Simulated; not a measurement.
**Cost against result**

Saddle point of C₂H₇AlF₂, singlet (CH₃AlF₂ ([CH3][Al]([F])[F]) + CH₄ → C₂H₆AlF ([CH3][Al]([CH3])[F]) + HF (still joined by a long Al–F bond); bonds formed: Al1–C6, F2–H5; bonds broken: H5–C6; bonds weakened to dative contacts: Al1–F2), PBE0-D4/def2-TZVP structure:

Al1  (-0.649, -0.199, 0.076)
F2  (-0.173, -1.348, -1.420)
C3  (0.153, -0.828, 1.720)
F4  (-2.294, -0.026, -0.031)
H5  (0.171, -0.394, -1.625)
C6  (0.335, 1.153, -1.098)
H7  (0.027, -0.101, 2.528)
H8  (1.225, -1.013, 1.609)
H9  (-0.313, -1.760, 2.056)
H10  (-0.384, 1.977, -1.148)
H11  (0.693, 1.061, -2.137)
H12  (1.210, 1.479, -0.531)
(Å)

Barriers are electronic and count from the start structure reached by relaxing down the imaginary mode.

Computed with an electronic-structure code (basis: as named in each row); correlated methods freeze the cores. B3LYP uses VWN-RPA correlation. Extrapolation: Hartree–Fock as exp(−7.88 √X), correlation as X^−2.97.

Times are rough, for one single point on 8 threads of a shared host (Intel Xeon Platinum 8559C).

The estimate by CCSD(T) at an estimated basis limit (MP2 extrapolated from triple and quadruple zeta, plus CCSD(T) − MP2 in triple zeta) is 1.958 eV.

| method | basis | time (s) | barrier (eV) | method less estimate |
| --- | --- | --- | --- | --- |
| HF | STO-3G | under 1 | 1.529 | -0.429 |
| PBE-D4 | STO-3G | under 1 | 0.778 | -1.181 |
| SPW92 | def2-SVP | under 1 | 1.263 | -0.695 |
| B3LYP-D4 | 6-31G | under 1 | 1.936 | -0.022 |
| PBE-D4 | def2-SVP | under 1 | 1.548 | -0.410 |
| PBE0-D4 | def2-SVP | under 1 | 1.646 | -0.312 |
| SPW92 | def2-TZVPP | under 1 | 1.416 | -0.542 |
| PBE-D4 | def2-TZVPP | under 1 | 1.690 | -0.268 |
| BLYP-D4 | def2-TZVPP | under 1 | 1.906 | -0.053 |
| B3LYP-D4 | def2-TZVPP | under 1 | 1.953 | -0.005 |
| BHLYP-D4 | def2-TZVPP | under 1 | 2.075 | 0.116 |
| PBE0-D4 | def2-TZVPP | under 1 | 1.778 | -0.181 |
| wB97M-V | def2-SVP | under 1 | 1.715 | -0.243 |
| r2SCAN-D4 | def2-TZVPP | 1 | 1.808 | -0.151 |
| CAM-B3LYP-D4 | def2-TZVPP | 1 | 1.936 | -0.022 |
| r2SCAN0-D4 | def2-TZVPP | 1 | 1.860 | -0.099 |
| CCSD(T) | def2-SVP | 1 | 1.934 | -0.024 |
| B2PLYP | def2-TZVPP | 2 | 1.969 | 0.011 |
| PBE-QIDH | def2-TZVPP | 2 | 1.867 | -0.092 |
| RPA on PBE | def2-TZVPP | 2 | 1.923 | -0.036 |
| B97M-V | def2-TZVPP | 2 | 1.974 | 0.015 |
| wB97X-V | def2-TZVPP | 2 | 1.905 | -0.054 |
| wB97M-V | def2-TZVPP | 2 | 1.884 | -0.075 |
| MP2 | def2-QZVPP | 7 | 1.937 | -0.022 |
| CCSD(T) | def2-TZVPP | 33 | 1.939 | -0.020 |

All methods are single points on the PBE0-D4 structures.

T1 diagnostic: at most 0.012.

Labels in which every atom is bracketed show which atoms are joined, not bond orders.
